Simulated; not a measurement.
Results of a calculation; reference values are marked as such.
All-electron atom: Db in [Rn] 5f14 7s2 6d(up 2, down 1) (spins set by hand, not the high-spin state).

Code: a radial shooting solver on a logarithmic mesh with Libxc functionals. Model: scalar-relativistic Kohn-Sham, PBE, spin-polarised, spherical densities, finite nucleus; Fermi nuclear charge, rms radius 5.96 fm (estimated from 0.836 A^(1/3) + 0.57 fm).

Energy parts (Ry):
part                        energy
total                  -78896.4596
kinetic                 99300.1073
electron-nucleus      -205692.4037
Hartree                 28702.4529
exchange-correlation    -1206.6161

Orbitals (lengths in bohr, moments of r in powers of bohr):
orbital  occ.  eigenvalue (Ry)       <r^4>
1s up       1        -11879.49   9.317e-08
1s down     1        -11879.49   9.317e-08
2s up       1        -2344.543  0.00001185
2s down     1        -2344.542  0.00001185
2p up       3        -1837.672  0.00001275
2p down     3        -1837.671  0.00001275
3s up       1        -616.2406   0.0004179
3s down     1        -616.2404   0.0004179
3p up       3        -479.5066   0.0005656
3p down     3        -479.5064   0.0005656
3d up       5        -384.6511   0.0004478
3d down     5        -384.6504   0.0004478
4s up       1        -168.9654    0.007942
4s down     1        -168.9646    0.007942
4p up       3        -124.5738     0.01204
4p down     3        -124.5731     0.01204
4d up       5        -88.41897     0.01469
4d down     5        -88.41807     0.01469
4f up       7        -53.06587     0.01413
4f down     7        -53.06506     0.01413
5s up       1        -40.47640      0.1227
5s down     1        -40.47438      0.1227
5p up       3        -26.02005      0.2152
5p down     3        -26.01845      0.2152
5d up       5        -13.32005      0.3971
5d down     5        -13.31857      0.3968
5f up       7         -1.72799       1.830
5f down     7         -1.72149       1.801
6s up       1         -6.16152       2.721
6s down     1         -6.14924       2.704
6p up       3         -2.72315       7.699
6p down     3         -2.69696       7.619
6d up       2         -0.23191       131.6
6d down     1         -0.19507       151.2
7s up       1         -0.48361       191.1
7s down     1         -0.44988       204.8

The highest occupied level is 6d down at -2.654 eV. Summed over all electrons, <r^2> = 87.45 bohr^2, which gives a Langevin (diamagnetic) susceptibility term of -69.3 x 10^-6 cm^3/mol. Spin moment in Bohr magnetons: 1. The electron density at the nucleus is 2.137e+07 e/bohr^3 (large components only). The density falls to 0.001 e/bohr^3 at r = 4.90 bohr. The spin density at the nucleus is -0.06 e/bohr^3 (1s 0.02, 2s -0.91, 3s 0.38, 4s 0.49, 5s 0.34, 6s -20.81, 7s 20.43).

Time and hardware: the run behind this took 0.5 s of wall time on one thread (processor not recorded).
